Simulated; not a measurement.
Reactions of CH6ClFSi2, SMILES `FC([SiH3])[SiH2]Cl`.

Computed with an electronic-structure code on PBE0-D4/def2-TZVP structures; ΔE is electronic, products minus reactants. CBS: MP2 limit from def2 TZ/QZ plus the TZ coupled-cluster correction, frozen cores. This one scheme is used for every species, atoms too. DFT in def2-TZVPP. Open shells (•) are unrestricted, without spin–orbit coupling. Spin–orbit coupling would lower the free atoms: a little for C, Cl, F, Si. One conformer a species, not always the lowest.

```json
{"reaction": "`FC([SiH3])[SiH2]Cl` + SiH₄ → `FC([SiH3])[SiH2][SiH3]` + HCl", "CCSD(T)/CBS(def2) (kJ/mol)": "95"}
{"reaction": "`FC([SiH3])[SiH2]Cl` → `C[SiH](F)[SiH2]Cl`", "CCSD(T)/CBS(def2) (kJ/mol)": "?"}
{"reaction": "`FC([SiH3])[SiH2]Cl` + `N=CO` → `O/C=N/[SiH2]Cl` + `FC[SiH3]`", "CCSD(T)/CBS(def2) (kJ/mol)": "-74"}
{"reaction": "`FC([SiH3])[SiH2]Cl` + `CS[SiH](N)F` → `N[SiH2]C(F)[SiH3]` + `CS[SiH](F)Cl`", "CCSD(T)/CBS(def2) (kJ/mol)": "?"}
{"reaction": "`FC([SiH3])[SiH2]Cl` → C• + Cl• + F• + 6 H• + 2 Si•", "CCSD(T)/CBS(def2) (kJ/mol)": "3565"}
{"reaction": "`FC([SiH3])[SiH2]Cl` + NH₃ → `NC([SiH3])[SiH2]Cl` + H–F", "CCSD(T)/CBS(def2) (kJ/mol)": "-35"}
{"reaction": "`FC([SiH3])[SiH2]Cl` → `[CH]F` + `[SiH3][SiH2]Cl`", "CCSD(T)/CBS(def2) (kJ/mol)": "368"}
{"reaction": "`FC([SiH3])[SiH2]Cl` → `F[SiH](Cl)C[SiH3]`", "CCSD(T)/CBS(def2) (kJ/mol)": "?"}
{"reaction": "`FC([SiH3])[SiH2]Cl` + H₂ → `[SiH3]C[SiH2]Cl` + H–F", "CCSD(T)/CBS(def2) (kJ/mol)": "-162"}
{"reaction": "`FC([SiH3])[SiH2]Cl` + `C=C=CN` → `C=C=C[SiH3]` + `NC(F)[SiH2]Cl`", "CCSD(T)/CBS(def2) (kJ/mol)": "-56"}
```

(1) Fill in the missing values. (An estimate is asked.)

Largest T1 diagnostic: 0.018, for `[CH]F`.

## Answers

(1) Computed: `FC([SiH3])[SiH2]Cl` → `C[SiH](F)[SiH2]Cl`: -256.8 kJ/mol; `FC([SiH3])[SiH2]Cl` + `CS[SiH](N)F` → `N[SiH2]C(F)[SiH3]` + `CS[SiH](F)Cl`: +12.6 kJ/mol; `FC([SiH3])[SiH2]Cl` → `F[SiH](Cl)C[SiH3]`: -286.5 kJ/mol.

Wall times of runs on species here (2 to 14 atoms): PBE0-D4/def2-TZVPP single point (22 runs), 0.05 to 5.5 s each on 2 to 4 threads, plus one NVIDIA H100 GPU for one of the runs; CCSD(T)/def2-TZVPP single point (22 runs), 0.1 s to 15 min each on 2 to 4 threads, plus one NVIDIA H100 GPU for one of the runs. They ran on various AMD EPYC, Arm Neoverse and Intel Xeon processors (where recorded). Some hosts and some GPUs were shared with other jobs. The program was a development build.
